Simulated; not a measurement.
Input (LC-wPBE/def2-TZVPD):

Input:
```yaml
crystal:
  periodic: [false, false, false]
  atoms:
    - {symbol: Sn, position_ang: [-0.18070202, -0.06619543, 0.31402801]}
    - {symbol: F, position_ang: [1.82466234, 0.14524483, 0.28065493]}
    - {symbol: F, position_ang: [-0.25944832, -1.35532571, -1.23492295]}
    - {symbol: F, position_ang: [-0.56131392, 1.57783327, -0.79033206]}
basis:
  gaussian:
    orbitals: def2-TZVPD
hamiltonian:
  xc: {name: LC-wPBE}
total_charge: -1
output: {forces: true}
```

Output:

```
Functional definition: LC-wPBE
integrals: 0.11 GiB planned
995 factors; their error is unknown
integrals: 0.14 GiB planned
324 factors; integrals over basis functions are off by at most 3.6e-5 eV
mean field: 0.76 GiB planned
mean field evaluation 1: about -13987.3529 eV, gradient 2.2e1 eV
mean field evaluation 2: about -13987.5431 eV, gradient 2.5e1 eV
mean field evaluation 4: about -13988.3219 eV, gradient 1.1e0 eV
mean field evaluation 8: about -13988.3204 eV, gradient 1.2e-1 eV
mean field evaluation 16: about -13988.3204 eV, gradient 3.6e-5 eV
mean field -13988.32041018 eV, -514.0612934499 hartree, gradient 3.6e-5 eV, S^2 0.000000; 0 other end points of the search recorded, 0 dependent functions left out
the calculation of the forces begins
reference -13988.32041019 eV, -514.0612934502 hartree; 25, 25 occupied and 151, 151 virtual orbitals, 995 factors
Total energy: -13988.32041019 eV, -514.0612934502 hartree
Atom 0 at    -0.180702    -0.066195     0.314028 Å, force     0.254708     0.093074    -0.442947 eV/Å
Atom 1 at     1.824662     0.145245     0.280655 Å, force    -0.369283    -0.035562    -0.017024 eV/Å
Atom 2 at    -0.259448    -1.355326    -1.234923 Å, force     0.028575     0.251410     0.272634 eV/Å
Atom 3 at    -0.561314     1.577833    -0.790332 Å, force     0.086000    -0.308922     0.187337 eV/Å
Dipole moment:    -0.360094    -0.131909     0.625783 e Å
```
